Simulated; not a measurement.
InMe2Br (C₂H₆BrIn). Charge 0, multiplicity 3. Geometry r2SCAN-D4/def2-SVP, that of the neutral singlet.

```xyz
10

In   -0.157    0.187   -0.385
C    -1.420   -1.430    0.275
H    -1.869   -1.179    1.248
H    -0.828   -2.351    0.390
H    -2.216   -1.591   -0.464
C     1.647    1.161    0.280
H     1.865    2.008   -0.384
H     2.485    0.448    0.252
H     1.526    1.520    1.312
Br   -1.033    1.227   -2.524
```

In the def2 sets In takes a core potential; there is no spin–orbit coupling. At PBE0-D4/def2-TZVP a singlet of charge 0 lies 4.62 eV below the triplet at the same geometry.

(1) Estimate the α-spin orbital energies around the gap (eV) with PBE-D4/def2-TZVP, r2SCAN-D4/def2-TZVP, PBE0-D4/def2-TZVP.

Results:

(1) 
```csv
orbital,PBE-D4/def2-TZVP,r2SCAN-D4/def2-TZVP,PBE0-D4/def2-TZVP
HOMO−5,-10.25,-10.70,-11.77
HOMO−4,-8.02,-8.34,-9.33
HOMO−3,-7.72,-7.97,-8.88
HOMO−2,-7.33,-7.62,-8.58
HOMO−1,-7.26,-7.46,-8.50
HOMO,-2.20,-2.41,-2.93
LUMO,-2.04,-2.01,-1.34
LUMO+1,-0.37,0.05,0.32
LUMO+2,0.01,0.62,0.64
LUMO+3,0.90,1.50,1.51
LUMO+4,0.94,1.56,1.66
LUMO+5,1.40,1.97,2.23
β HOMO,-7.05,-7.24,-8.05
β LUMO,-6.63,-6.63,-6.14
```

Wall time of the runs with 10 atoms in the input: PBE-D4/def2-TZVP single point, 3.6 s; PBE0-D4/def2-TZVP single point, 9.5 s; r2SCAN-D4/def2-TZVP single point, 11 s. They ran on 4 threads of Arm Neoverse V2. This isn't a like-for-like benchmark. The hosts were shared with other jobs. The program was a development build.
